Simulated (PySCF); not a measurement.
Input for PySCF:
```python
from pyscf import gto, scf, mp

mol = gto.Mole()
mol.atom = '''
    C    -1.084175    0.007281   -0.006793
    Si    0.783881   -0.005264    0.004912
    H    -1.488756   -0.601483   -0.825077
    H    -1.482201    1.022178   -0.130998
    H    -1.498325   -0.390682    0.928073
'''
mol.basis = '6-31g**'
mol.charge = 1
mol.spin = 0
mol.verbose = 4
mol.build()

mf = scf.RHF(mol)
mf.kernel()

pt = mp.MP2(mf, frozen=6)
pt.kernel()
print('E(MP2) = %.10f' % pt.e_tot)
```

### Question
What does this run give for the SCF-reference Mulliken (on the basis functions themselves) charges in atom order, SCF-reference HOMO-LUMO gap?

### Answer

```json
{
 "SCF-reference Mulliken (on the basis functions themselves) charges in atom order": "C1 -0.79, Si2 1.07, H3 0.24, H4 0.24, H5 0.24",
 "SCF-reference HOMO-LUMO gap": "10.96 eV"
}
```
